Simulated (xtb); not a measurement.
H3AlO3, singlet, at a GFN2-xTB geometry (such geometries of metal compounds can be far from the true shape).

xtb was given this input:
```
$ xtb mol.xyz --gfn 0 --chrg 0 --uhf 0 --json

# file mol.xyz
7

Al    -0.00000000    -0.00000000    -0.00000000
O     -1.08597176    -1.25217867     0.07815260
H     -1.93325027    -1.43797965    -0.30182312
O     -0.33424217     1.33110871    -0.93264447
H      0.10698534     2.14443421    -1.13414960
O      1.42021393    -0.07893003     0.85449188
H      1.82626493    -0.70645456     1.43597272
```

Q: What is the computed total energy (GFN0-xTB run with xtb 6.7.1)?

A: -12.7217 Eh

Q: What partial charges in atom order does GFN0-xTB give?

A: Al1 0.53, O2 -0.54, H3 0.37, O4 -0.54, H5 0.37, O6 -0.54, H7 0.37

Q: Give the HOMO-LUMO gap at the level GFN0-xTB.

A: 5.39 eV
